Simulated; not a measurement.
The uranium ion U+, 91 electrons, occupied as [Rn] 5f3.75 7s1.25 (fractional occupations, a model configuration).

All-electron calculation, scalar-relativistic Kohn-Sham, PBE, spin-unpolarised, spherical densities, point nucleus. Program: a radial shooting solver on a logarithmic mesh with Libxc functionals.

Energy parts (eV):
| part | energy |
|---|---|
| total | -761343.42 |
| kinetic | 896647.70 |
| electron-nucleus | -1928154.76 |
| Hartree | 283003.28 |
| exchange-correlation | -12839.63 |

Orbitals (lengths in bohr, moments of r in powers of bohr; <r^-3> diverges for s and p1/2; r(90%) holds 90 % of the orbital's charge):
| orbital | occ. | eigenvalue (eV) | <r> | <r^-3> | <r^2> | r(90%) |
|---|---|---|---|---|---|---|
| 1s | 2 | -116114.4 | 0.01363 | - | 0.0002612 | 0.0253 |
| 2s | 2 | -21712.84 | 0.05726 | - | 0.003904 | 0.0895 |
| 2p | 6 | -18025.85 | 0.05340 | 47540 | 0.003496 | 0.0874 |
| 3s | 2 | -5484.301 | 0.1478 | - | 0.02501 | 0.217 |
| 3p | 6 | -4461.385 | 0.1521 | 11530 | 0.02686 | 0.228 |
| 3d | 10 | -3577.375 | 0.1383 | 1281 | 0.02236 | 0.214 |
| 4s | 2 | -1399.933 | 0.3201 | - | 0.1156 | 0.458 |
| 4p | 6 | -1065.997 | 0.3449 | 3030 | 0.1350 | 0.498 |
| 4d | 10 | -730.9634 | 0.3580 | 306.6 | 0.1474 | 0.529 |
| 4f | 14 | -375.8244 | 0.3546 | 68.43 | 0.1473 | 0.550 |
| 5s | 2 | -313.3861 | 0.6671 | - | 0.4972 | 0.941 |
| 5p | 6 | -210.3804 | 0.7518 | 714.0 | 0.6342 | 1.07 |
| 5d | 10 | -102.3087 | 0.8852 | 58.52 | 0.8902 | 1.29 |
| 6s | 2 | -52.1718 | 1.481 | - | 2.451 | 2.11 |
| 6p | 6 | -27.9993 | 1.838 | 110.6 | 3.803 | 2.66 |
| 7s | 1.25 | -8.9941 | 3.836 | - | 16.48 | 5.53 |
| 5f | 3.75 | -7.5218 | 1.553 | 5.081 | 3.081 | 2.59 |

The highest occupied level is 5f at -7.522 eV. Summed over all electrons, <r^2> = 78.61 bohr^2, which gives a Langevin (diamagnetic) susceptibility term of -62.3 x 10^-6 cm^3/mol.

The calculation behind this took 0.26 s on one thread (processor not recorded).
